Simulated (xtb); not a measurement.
H6BP, triplet, at the geometry of the source list (a higher spin typed on purpose: for a closed-shell molecule this is an excited state); GFN1-xTB (xtb).

Input for xtb:
```
$ xtb mol.xyz --gfn 1 --uhf 2 --etemp 1000 --json

# file mol.xyz
8

B      0.36690000     0.85550000     0.59250000
H      1.48550000     0.56600000     0.88240000
H      0.28800000     1.78950000    -0.14270000
H     -0.37050000     0.91610000     1.52620000
P     -0.26610000    -0.62040000    -0.42970000
H      0.35640000    -0.97610000    -1.61900000
H     -1.56330000    -0.63340000    -0.92520000
H     -0.29690000    -1.89720000     0.11560000
```

Output, abridged:

```
   ID    Z sym.   atoms
    1    5 B      1
    2    1 H      2-4, 6-8
    3   15 P      5

           -------------------------------------------------
          |                Calculation Setup                |
           -------------------------------------------------

           -------------------------------------------------
          |                 G F N 1 - x T B                 |
           -------------------------------------------------

          ...................................................
          :                      SETUP                      :
          :.................................................:
          :  # basis functions                  26          :
          :  # atomic orbitals                  25          :
          :  # shells                           17          :
          :  # electrons                        14          :
          :  # halogen bonds                     0          :
          :  max. iterations                   250          :
          :  Hamiltonian                  GFN1-xTB          :
          :  restarted?                      false          :
          :  GBSA solvation                  false          :
          :  PC potential                    false          :
          :  electronic temp.         1000.0000000     K    :
          :  accuracy                    1.0000000          :
          :  -> integral cutoff          0.2500000E+02      :
          :  -> integral neglect         0.1000000E-07      :
          :  -> SCF convergence          0.1000000E-05 Eh   :
          :  -> wf. convergence          0.2000000E-04 e    :
          :  Broyden damping             0.4000000          :
          :  net charge                          0          :
          :  unpaired electrons                  2          :
          ...................................................

 iter      E             dE          RMSdq      gap      omega  full diag
   1     -7.0143255 -0.701433E+01  0.624E+00    0.00       0.0  T
   2     -6.9798055  0.345199E-01  0.370E+00    0.00       1.0  T
   3     -6.2784364  0.701369E+00  0.472E+00    0.83       1.0  T
   4     -7.0219319 -0.743496E+00  0.660E-01    0.00       1.0  T
   5     -7.0266732 -0.474126E-02  0.481E-01    0.00       1.0  T
   6     -7.0280133 -0.134012E-02  0.142E-01    0.00       1.0  T
   7     -7.0280617 -0.483420E-04  0.643E-02    0.00       1.0  T
   8     -7.0280762 -0.145393E-04  0.659E-03    0.00       5.4  T
[...]
         :: total energy              -6.954806360220 Eh    ::
[...]
        16                         -0.0224056              -0.6097
        17                         -0.0020681              -0.0563
        18                         -0.0020559              -0.0559
        19                          0.1837988               5.0014
       ...                                ...                  ...
        25                          1.3336831              36.2914
      -------------------------------------------------------------
                  HL-Gap            0.0000072 Eh            0.0002 eV
             Fermi-level           -0.2961868 Eh           -8.0597 eV

  Mulliken/CM5 charges         n(s)   n(p)   n(d)
     1B     0.11143 -0.22408   0.904  1.985  0.000
     2H    -0.04511  0.06102   1.045  0.000  0.000
     3H    -0.04512  0.06102   1.045  0.000  0.000
     4H    -0.04510  0.06102   1.045  0.000  0.000
     5P     0.00612 -0.23828   1.608  2.868  0.518
     6H     0.00592  0.09309   0.994  0.000  0.000
     7H     0.00594  0.09311   0.994  0.000  0.000
     8H     0.00593  0.09309   0.994  0.000  0.000

Wiberg/Mayer (AO) data.
largest (>0.10) Wiberg bond orders for each atom

 ---------------------------------------------------------------------------
     #   Z sym  total        # sym  WBO       # sym  WBO       # sym  WBO
 ---------------------------------------------------------------------------
     1   5 B    3.116 --     2 H    0.801     3 H    0.801     4 H    0.801
                             5 P    0.639
     2   1 H    0.860 --     1 B    0.801
     3   1 H    0.861 --     1 B    0.801
     4   1 H    0.860 --     1 B    0.801
     5  15 P    3.288 --     7 H    0.837     6 H    0.837     8 H    0.837
                             1 B    0.639
     6   1 H    0.908 --     5 P    0.837
     7   1 H    0.908 --     5 P    0.837
     8   1 H    0.908 --     5 P    0.837
 ---------------------------------------------------------------------------

Topologies differ in total number of bonds
Writing topology from bond orders to xtbtopo.mol

 dipole moment from electron density (au)
     X       Y       Z
  -0.0944  -0.2210  -0.1527  total (Debye):    0.724

           -------------------------------------------------
          | TOTAL ENERGY               -6.954806360220 Eh   |
          | GRADIENT NORM               0.044319821712 Eh/α |
          | HOMO-LUMO GAP               0.000195744141 eV   |
           -------------------------------------------------

normal termination of xtb
```
